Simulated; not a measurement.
Consider the formal exchange of groups at a B–O bond: `BO[SiH2][GeH2][F]` + `CC[SiH2]C` → `BC[SiH2]CC` + `O[SiH2][GeH2][F]`.

Program: an electronic-structure code. Geometries: PBE0-D4/def2-TZVP. ΔE: electronic, gas phase. CCSD(T)/CBS adds triple-zeta CCSD(T) − MP2 to the extrapolated MP2 energy (def2 sets, frozen cores). Functionals use def2-TZVPP. B3LYP here is the variant with VWN-RPA as its local correlation; programs differ in this. For Ge outer-core shells are correlated without core-valence functions, which leaves a few kJ/mol of doubt a bond. Scalar relativity is left out up to krypton. One conformer a species, not always the lowest.

Problem. Is it downhill or uphill in electronic energy at CCSD(T)/CBS, and by how much? (Estimate.)

Solution. Computed: Uphill: ΔE = +26.9 kcal/mol.

Problem. What do these levels give: r2SCAN-D4, PBE0, B3LYP, CCSD(T)/def2-TZVPP, MP2/def2-QZVPP, CCSD/CBS(def2)? (Best estimate.)

Solution. The program gave: r2SCAN-D4 26.1, PBE0 26.3, B3LYP 29.2, CCSD(T)/def2-TZVPP 27.7, MP2/def2-QZVPP 26.9, CCSD/CBS(def2) 27.5 kcal/mol.

Largest T1 diagnostic among the species: 0.013.

The D4 term adds −1.0 kcal/mol with B3LYP and −0.5 kcal/mol with PBE0; it sums over pairs of atoms, weighted by their polarisabilities, and B3LYP, whose exchange is more repulsive, gets the larger term. In def2-TZVPP, CCSD(T) changes the Hartree–Fock value by −4.7 kcal/mol (the triples alone add −0.6 kcal/mol) and MP2 changes it by −5.2 kcal/mol.

Wall-clock times of runs on species here (9 to 16 atoms): PBE0-D4/def2-TZVPP single point (4 runs), 1.9 to 4.9 s each; MP2/def2-QZVPP single point (4 runs), 17 to 49 s each; PBE0-D4/def2-TZVP relaxation (4 runs), 13 s to 2.6 min each; CCSD(T)/def2-TZVPP single point (4 runs), 76 s to 21 min each. They ran on 4 threads of Arm Neoverse V1 or Intel Xeon Platinum 8488C. The hosts were shared, so the times are rough. The program was a development build.
